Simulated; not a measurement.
Reactions of `B[SiH](F)S`.

Isolated molecules relaxed with PBE0-D4/def2-TZVP; ΔE leaves out vibrations. CCSD(T)/CBS adds triple-zeta CCSD(T) − MP2 to the extrapolated MP2 energy (def2 sets, frozen cores). This one scheme is used for every species. Functionals use def2-TZVPP. Elements past krypton have def2 core potentials. For Br, Se, Sn outer-core shells are correlated without core-valence functions, which leaves a few kJ/mol of doubt a bond. Scalar relativity is left out up to krypton. Each species was taken in one conformer, which may not be the lowest. Close contacts that the SMILES don't draw, and that count in the energies: S···B 2.08 Å in `B[SiH](F)S`; Br···B 2.66 Å in `B[SiH](F)Br`; Se···B 2.25 Å in `B[SiH](F)[SeH]`.

```tsv
reaction	PBE-D4 (eV)	MP2/CBS(def2) (eV)
`B[SiH](F)S` + `C#COC` → `CO[SiH](F)S` + `BC#C`	-2.18	-2.82
`B[SiH](F)S` + NH₃ → `N[SiH](F)S` + BH₃	-0.40	-0.90
`B[SiH](F)S` + HBr → `B[SiH](F)Br` + H₂S	-0.07	-0.25
`B[SiH](F)S` + H₂Se → `B[SiH](F)[SeH]` + H₂S	-0.09	-0.14
`B[SiH](F)S` + `C[O][Sn][CH3]` → `B[SiH](F)OC` + `[CH3][Sn][SH]`	-0.38	-0.73
`B[SiH](F)S` + H₂S → `F[SiH](S)S` + BH₃	-0.39	-0.82
`B[SiH](F)S` + `C=CO[SiH2]C` → `B[SiH](C)S` + `C=CO[SiH2]F`	0.32	0.04
`B[SiH](F)S` → BH₃ + `F[Si]S`	1.67	1.55
`B[SiH](F)S` + H–F → `F[SiH](F)S` + BH₃	-1.15	-1.64
`B[SiH](F)S` + CH₄ → `B[SiH](C)S` + H–F	1.76	1.56
```

**Question.** Give the CCSD(T)/CBS values in the same order. (Estimate.)

**Answer.** The program gave: -2.80, -0.89, -0.30, -0.13, -0.81, -0.78, -0.04, 1.39, -1.66, 1.50 eV.

Largest T1 diagnostic: 0.017, for `C[O][Sn][CH3]`.

Wall times of runs on species here (2 to 13 atoms): PBE-D4/def2-TZVPP single point (23 runs), 0.2 to 25 s each on 2 to 4 threads, plus one NVIDIA H100 GPU for one of the runs; PBE0-D4/def2-TZVP vibrational analysis (18 runs), 1.2 s to 5.8 min each on 2 to 4 threads, plus one NVIDIA H100 GPU for one of the runs. They ran on various AMD EPYC, Arm Neoverse and Intel Xeon processors (where recorded). Some hosts and some GPUs were shared with other jobs. The program was a development build.
